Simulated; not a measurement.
A rate constant, worked out

An elementary step of CH4BClO, singlet (CH₄BClO ([CH3][O][BH][Cl]) → CH₂BClO ([Cl][B]1[CH2][O]1) + H₂; B–H, C–H broken or loosened, B–C, H–H formed or tightened). The start structure is the reactant molecule, and the electronic barrier above it is 3.080 eV by CCSD(T) at an estimated basis limit (MP2 extrapolated from triple and quadruple zeta, plus CCSD(T) − MP2 in triple zeta). Computed with an electronic-structure code (basis: def2-TZVPP and def2-QZVPP); correlated methods freeze the cores. Extrapolation: Hartree–Fock as exp(−7.88 √X), correlation as X^−2.97. Harmonic wavenumbers at PBE0-D4/def2-TZVP, in cm⁻¹:

Start: 128, 168, 251, 392, 838, 863, 1017, 1120, 1187, 1197, 1392, 1488, 1493, 1507, 2630, 3048, 3132, 3139.

Saddle: 819i, 284, 349, 577, 807, 852, 862, 908, 1104, 1144, 1170, 1226, 1317, 1497, 2224, 2368, 3085, 3179.

Problem. Work out the transition-state-theory rate constant at 700 K from these numbers alone (harmonic vibrations; rotation, path degeneracy and anharmonicity left out), and the Wigner tunnelling factor. Use 1 cm⁻¹ = 1.2398 × 10⁻⁴ eV and k_B = 8.617 × 10⁻⁵ eV/K.

Solution. Zero-point energies, half the sums: start 24990/2 cm⁻¹ = 1.5492 eV; saddle, real modes only, 22953/2 cm⁻¹ = 1.4229 eV.
Barrier with zero-point energy: 3.080 + 1.4229 − 1.5492 = 2.9537 eV.
k_BT = 0.06032 eV, so the barrier is 48.97 k_BT.
Vibrational partition functions from the zero-point level, ln q = −Σ ln(1 − exp(−hν/k_BT)): start 5.207, saddle 3.132.
k = (k_BT/h) exp(ln q‡ − ln q) exp(−E0/k_BT), with log₁₀(k_BT/h in s⁻¹) = 13.16: log₁₀ k = 13.16 + (-2.075 − 48.97)/2.3026 = -9.01, so k ≈ 9.8 × 10^(-10) s⁻¹.
Wigner factor: 1 + (hν‡/k_BT)²/24 = 1 + (1.68)²/24 = 1.12. A change of 1 kcal/mol (0.043 eV) in the barrier would change k by a factor of 2.1 at this temperature.

T1 diagnostic: at most 0.015.

Labels in which every atom is bracketed show which atoms are joined, not bond orders.

For scale, one of the runs: CCSD(T)/def2-TZVPP, 191 basis functions, launched by `dft run in.yaml --threads 2 --pin off --events-out ev --progress --plain --max-ram 4352MiB`. Time: 46 s of wall clock on 2 CPU threads of an Arm Neoverse V2; the host was shared. Peak host memory: 2.1 GiB.
